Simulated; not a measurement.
Results at the PBE0-D4/def2-TZVP geometry: LUMO energy (PBE/def2-TZVPP) -0.49 eV; HOMO energy (PBE0/def2-TZVPP) -8.05 eV; size of the dipole moment (ωB97M-V/def2-TZVPP) 1.58 D.

Each molecule was computed in one conformer, which needn't be the lowest.

(1) Which molecule gave them?
A. `CC[SiH2]O`
B. `FC(F)(F)O[SiH](OC(F)(F)F)OC(F)(F)F`
C. `O[SiH](Br)O[SiH3]`
D. `CO[Si](F)(F)F`

Answers

(1) A. The others give `CO[Si](F)(F)F`: -0.22, -9.42, 2.43; `O[SiH](Br)O[SiH3]`: -0.88, -8.60, 1.26; `FC(F)(F)O[SiH](OC(F)(F)F)OC(F)(F)F`: -0.27, -10.86, 0.94.

Wall times of runs on species here: PBE0-D4/def2-TZVP vibrational analysis (3 runs), 65 s to 3 min each. They ran on 4 threads of various AMD EPYC and Intel Xeon processors. Shared hosts; development build.
